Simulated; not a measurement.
Species: Ra I. Configuration: [Rn] 7s2 (the NIST ground configuration). Method: scalar-relativistic Kohn-Sham, r2SCAN, spin-unpolarised, spherical densities, finite nucleus; meta-GGA in the generalised Kohn-Sham scheme; Fermi nuclear charge, rms radius 5.7211 fm; computed with a radial shooting solver on a logarithmic mesh with Libxc functionals.

Radial electron density D(r) = 4 pi r^2 rho(r):

```
   r/bohr * D(r) (the largest magnitude, 165, reaches the edge; | marks zero)
0.0007894 |   *
 0.001087 |      *
 0.001509 |         *
 0.002078 |              *
 0.002885 |                    *
 0.003973 |                            *
 0.005515 |                                   *
 0.007595 |                                        *
  0.01054 |                                         *
  0.01452 |                                     *
  0.02016 |                                    *
  0.02776 |                                           *
  0.03853 |                                                      *
  0.05349 |                                                      *
  0.07367 |                                            *
   0.1023 |                                                 *
   0.1408 |                                                   *
   0.1955 |                                  *
   0.2692 |                                  *
   0.3737 |                                 *
   0.5147 |                *
   0.7145 |          *
   0.9839 |      *
    1.366 |  *
    1.881 | *
    2.611 |*
    3.625 *
    4.992 *
    6.929 *
    9.543 *
    13.25 *
```

D(r) has 4 maxima, at r = 0.00935, 0.0449, 0.126, 0.313 bohr, and minima at 0.0185, 0.0798, 0.224 bohr, inside which lie 1.85, 10.90, 30.08 electrons.

The calculation behind this took 0.14 s (wall time) on one thread (processor not recorded).
